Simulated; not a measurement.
Species: Rg. Configuration: [Rn] 5f14 6d10 7s1 (a chosen configuration; the ground configuration is not known). All-electron calculation, non-relativistic Kohn-Sham, r2SCAN, spin-polarised, spherical densities, point nucleus; open shells are filled with parallel spins first (spin-orbit coupling, left out, can overturn this in heavy ions); meta-GGA in the generalised Kohn-Sham scheme; relativity is left out, which matters for an element this heavy. Program: a radial shooting solver on a logarithmic mesh with Libxc functionals.

X-ray form factor f0, the Fourier transform of the density (f0(0) = 111):

sin(theta)/lambda (1/angstrom),f0 (electrons)
0.05,109.507
0.1,105.641
0.15,100.516
0.2,94.946
0.25,89.405
0.3,84.153
0.4,74.915
0.5,67.303
0.6,60.912
0.8,50.549
1,42.691
1.25,35.777
1.5,30.865
2,23.073

The calculation behind this took 0.57 s of wall time on one thread (processor not recorded).
